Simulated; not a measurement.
Total energies of Al(CH2SiH3)3 (C₃H₁₅AlSi₃) from the program at B3LYP-D4/def2-TZVP, gas phase (1 Eh = 27.2114 eV = 2625.5 kJ/mol). The reference geometry is relaxed at PBE0-D4/def2-SVP.

```tsv
atom	x (Å)	y (Å)	z (Å)
Al1	0.140	-0.323	0.024
C2	-1.491	-0.829	0.978
Si3	-2.713	0.577	1.187
H4	-2.004	-1.627	0.411
H5	-1.245	-1.230	1.977
H6	-2.086	1.715	1.934
H7	-3.132	1.099	-0.154
H8	-3.951	0.172	1.926
C9	0.071	-0.053	-1.911
Si10	0.428	-1.593	-2.914
H11	-0.933	0.311	-2.195
H12	0.804	0.720	-2.202
H13	1.794	-2.121	-2.592
H14	-0.555	-2.674	-2.578
H15	0.366	-1.364	-4.392
C16	1.817	-0.042	0.987
Si17	2.004	1.683	1.699
H18	1.899	-0.760	1.823
H19	2.667	-0.222	0.304
H20	1.876	2.710	0.615
H21	0.923	1.955	2.700
H22	3.323	1.897	2.375
```

```
                 state   geometry  energy (Eh)
      charge 0 singlet  reference  -1234.48589
      charge 1 doublet  reference  -1234.14051
free Al atom (doublet)          –   -242.38757
 free C atom (triplet)          –    -37.85948
free Si atom (triplet)          –   -289.39205
 free H atom (doublet)          –     -0.50215
```

B3LYP takes the VWN-RPA correlation.

Task: Work out the vertical ionisation energy to the doublet.

Result: E(charge 1 doublet) − E(charge 0 singlet) = -1234.14051 − (-1234.48589) = 0.34538 Eh = 9.40 eV. For comparison, −ε of the highest occupied level is 7.58 eV at this level, 1.82 eV less.

Task: What is the binding energy per atom against free atoms?

Result: Atoms: 1 × (-242.38757) + 3 × (-37.85948) + 3 × (-289.39205) + 15 × (-0.50215) = -1231.67441 Eh. Binding: -1231.67441 − (-1234.48589) = 2.81148 Eh = 76.50 eV, or 3.48 eV for each of 22 atoms (no zero-point energy, no counterpoise term).

Timing: of two timed runs behind this (B3LYP-D4/def2-TZVP single point; inputs of 22 atoms), the shorter took 16 s of wall time and the longer 38 s, on 4 threads of Arm Neoverse V2. Launch command: `dft run in.yaml --threads 4 --pin off --events-out ev --progress --plain --max-ram 4787MiB`. The hosts were shared, and the program was a development build.
